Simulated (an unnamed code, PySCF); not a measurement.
Noncovalent pair: PH3 (SMILES P) (first 4 atoms) with HI (SMILES I); geometry from B3LYP-D3(BJ)/def2-TZVP, rigid monomers moved along the line of their centres of mass till P1···H6 is 2.32 Å.
(charge 0, multiplicity 1):
```xyz
6

P     -0.49586    -0.55325     0.41387
H     -1.84811    -0.66958     0.01013
H     -0.16150     0.39960    -0.57889
H     -0.05445    -1.66632    -0.34206
I      0.48678    -0.05975     4.21109
H      0.08594    -0.26410     2.64371
```

Counterpoise-corrected where a basis set is named; no monomer relaxation.

Correlated levels freeze the cores. Filled d and f shells under p-block atoms count as core. CBS: X⁻³ extrapolation of the correlation energy, Hartree–Fock from the larger set.

Codes used: the unnamed code with Gaussian orbitals; PySCF for the dispersion terms. Each number belongs to the level named beside it. In def2 rows elements past Kr take small-core potentials, without spin–orbit coupling.

Question: Give the interaction energy at the level r2SCAN/def2-TZVPPD.

Answer: -2.1 kcal/mol

Question: Predict the interaction energy from MP2/CBS(def2-TZVPPD, def2-QZVPPD) + ΔCCSD(T)/def2-TZVPPD.

Answer: -0.9 kcal/mol

Question: What is the computed interaction energy (B3LYP-D3(BJ)/def2-TZVPPD)?

Answer: -2.4 kcal/mol
